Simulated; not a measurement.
## Abstraction of H: SnH3Cl + Si(CC)F3 → SnH2Cl + C2HF3Si

Species: SnH3Cl `[Cl][SnH3]`, singlet; Si(CC)F3, doublet; SnH2Cl `[Cl][SnH2]`, doublet; C2HF3Si `C#C[Si](F)(F)F`, singlet. A radical takes H: the energy is the difference in strength between the Sn–H bond broken and the C–H bond made.

Shapes, held fixed at every level: PBE0-D4/def2-TZVP. Programs: an electronic-structure code. The zero-point and thermal change to 298 K, harmonic and unscaled (PBE0-D4/def2-TZVP), is +8.2 kJ/mol.

(1) Estimate ΔH(298 K) of this reaction.

Answers

(1) B2PLYP/def2-TZVPP gives ΔH(298 K) = -256.6 kJ/mol; the levels span -272.5 to -186.6. The median of the levels is -256.6. No measured value is set beside it here. Spin contamination: Si(CC)F3 (⟨S²⟩ up to 1.18). Open shells run unrestricted. For atoms past krypton def2 sets carry core potentials with scalar relativity. Outer-core shells of Sn are correlated, in sets that cover them unevenly. Core time is wall time times threads, on shared x86 and Arm servers, and rough.

```json
{"level": "HF/def2-SVP", "kind": "Hartree–Fock", "ΔH(298 K) (kJ/mol)": "-186.6", "core time (sum over the molecules)": "–"}
{"level": "SPW92/def2-TZVPP", "kind": "LDA", "ΔH(298 K) (kJ/mol)": "-272.5", "core time (sum over the molecules)": "16 s"}
{"level": "PBE-D4/def2-TZVPP", "kind": "GGA", "ΔH(298 K) (kJ/mol)": "-258.7", "core time (sum over the molecules)": "27 s"}
{"level": "B3LYP-D4/def2-TZVPP", "kind": "global hybrid", "ΔH(298 K) (kJ/mol)": "-258.9", "core time (sum over the molecules)": "40 s"}
{"level": "PBE0-D4/def2-TZVPP", "kind": "global hybrid", "ΔH(298 K) (kJ/mol)": "-252.5", "core time (sum over the molecules)": "30 s"}
{"level": "wB97X-V/def2-TZVPP", "kind": "range-separated hybrid", "ΔH(298 K) (kJ/mol)": "-249.3", "core time (sum over the molecules)": "2.1 min"}
{"level": "B2PLYP/def2-TZVPP", "kind": "double hybrid", "ΔH(298 K) (kJ/mol)": "-256.6", "core time (sum over the molecules)": "56 s"}
```

Run times: 32 timed runs behind this (inputs of 4 to 7 atoms) needed 0.5 to 88 s of wall time each (median 2.5 s), on 2 to 4 threads of Arm Neoverse V1 (where recorded). For example: PBE-D4/def2-TZVPP single point (4 runs), 0.85 to 3.9 s each; PBE0-D4/def2-TZVPP single point (4 runs), 1 to 4.2 s each; B3LYP-D4/def2-TZVPP single point (4 runs), 1.2 to 5.5 s each; wB97X-V/def2-TZVPP single point (4 runs), 2.5 to 23 s each; PBE0-D4/def2-TZVP vibrational analysis (4 runs), 9.5 to 88 s each. This isn't a like-for-like benchmark. Some hosts were shared, so the times are rough. The program was a development build.
